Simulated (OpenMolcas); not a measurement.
**Yb V: CASPT2 settings compared**

```yaml
Program: OpenMolcas 26.06
Basis: ANO-RCC-VQZP [9s8p6d4f3g2h]
Scalar_Hamiltonian: DKH3, point nucleus
Active_space: 12 electrons in 7 orbitals (4f)
State_averaging: 2S+1 = 3 even, 21 roots; 2S+1 = 1 even, 27 roots
Spin-orbit_coupling: state interaction with AMFI integrals over the reference wave functions, term energies averaged over their components
```

Methods on the same reference wave functions:
A. CASSCF
B. SS-CASPT2, IPEA 0.2 Eh, imaginary shift 0.2 Eh (closed shells correlated: 4d 5s 5p)
C. SS-CASPT2, IPEA 0 Eh, imaginary shift 0.5 Eh (closed shells correlated: none)
D. XMS-CASPT2, IPEA 0.1 Eh, imaginary shift 0.2 Eh (closed shells correlated: 4d 5s 5p)

Energies in cm⁻¹ above 4f¹² ³H₆, the measured ground level; measured values from the list in Tchang-Brillet, Wyart, Meftah and Ait Mammar, Atoms 6, 52 (2018).

```tsv
Level	A	B	C	D	Measured
4f¹² ³H₆	0.0	0.0	0.0	0.0	0.0
4f¹² ³F₄ [55 %]	7290	6010	6730	6250	
4f¹² ³H₅	9713	9740	9720	9740	9580
4f¹² ³H₄ [56 %]	15223	14590	14930	14710	14405
4f¹² ³F₃	18314	16450	17490	16910	16372
4f¹² ³F₂	19607	17240	18610	17610	16877
4f¹² ¹G₄ [54 %]	25076	24560	24830	24540	
4f¹² ¹I₆	45248	41840	44040	41550	39038
4f¹² ³P₁	49849	43770	47240	43490	41081
4f¹² ³P₂ [61 %]	50963	45540	48650	45420	43120
4f¹² ³P₀	51413	45340	48800	45050	39792
```

Deviations, from unrounded energies. A percentage is the sum of absolute deviations over the sum of measured energies, with the sign that they share, or ± where signs differ.

| Against measurement | Levels | A | B | C | D |
| --- | --- | --- | --- | --- | --- |
| mean absolute deviation (cm-1) | 8 | 5000 | 1800 | 3700 | 1800 |
| fine structure of the ground term (%) | 2 | +4.0 | +1.4 | +2.8 | +1.9 |
| other terms of the ground configuration (%) | 6 | +19.9 | +7.1 | +14.6 | +7.0 |

B, D lie about equally close to measurement and A furthest from it. The largest miss of D in the table is 4f¹² ³P₀, by +5300 cm-1. The ranking rests on the paired levels alone, and a cruder setting can come out closer through cancelling errors.

Among B to D the level of the table that moves most is 4f¹² ³P₁, by 3800 cm-1 (lowest in D, highest in C).

The two smallest mean deviations differ by little beside CASPT2's spread within terms, so their order carries little weight.

From A to B the spin-free energies of the other terms of 4f¹² shown, above ³H, scale by factors of 0.78 to 0.94, as is usual when dynamic correlation screens the repulsion within a d or f shell.

The lowest spin-free term lies below A's lowest term by 1.387 hartree in B, 0.413 hartree in C, 1.393 hartree in D.

Notes on single computed levels and their measured partners. Energies are in cm⁻¹, with the miss, computed minus measured, in parentheses; the term weight is the lowest over the columns.

```tsv
Level	Measured	A	B	C	D	Term weight %	Paired by	Pair
4f¹² ³P₁	41081	49849 (+8768)	43770 (+2689)	47240 (+6159)	43490 (+2409)	100	name (listed term from a fit)	firm
4f¹² ³P₀	39792	51413 (+11621)	45340 (+5548)	48800 (+9008)	45050 (+5258)	100	name (listed term from a fit)	firm
```

"Name" means that the configuration has one term of that name, and list and calculation one level of it with that J. These measured values were read from a digital text, not a scan. As paired, the computed order differs from the listed one for the levels of 4f¹² ³P. The spin-orbit step lacks a higher ¹S term of 4f¹², which would mix with 4f¹² ³P₀ and lower it. The pairing is firm, so the calculation misses by these amounts.

Term energies are means over components that CASPT2 splits; among the terms shown or strongly mixed into the levels shown the widest spread is 1600 cm-1 (4f¹² ¹I, B). The CASPT2 spread within a term exceeds the gap to the next term for 4f¹² ¹I and 4f¹² ³P, so the order of their levels is uncertain (concerns B). Some firmly paired levels miss their measured energy by over 15 % even with CASPT2 (concerns C). Computed and measured levels are paired by configuration, term and J, however far they differ. A level stays unpaired where the measured list used here lacks it, where its name finds no single partner or where under 55 % of it is one term. A level without a partner can miss by more than the paired ones, and the real levels can be mixed otherwise than the computed ones. Levels of configurations outside the active space are missing. Levels that lie high or do not pair safely by name in every column are left out.

The term weight is that of the spin-free term in the level, not the purity of its configuration. A share in square brackets marks a mixed level and gives the weight of the term that names it, the lowest over the columns.

Timing: 4 timed runs behind this took 38 s to 2.1 min of wall time each, on one thread (processor not recorded). Launch command: `OMP_NUM_THREADS=1 MOLCAS_MEM=2252 MOLCAS_PROJECT=a pymolcas a.inp > a.log`.
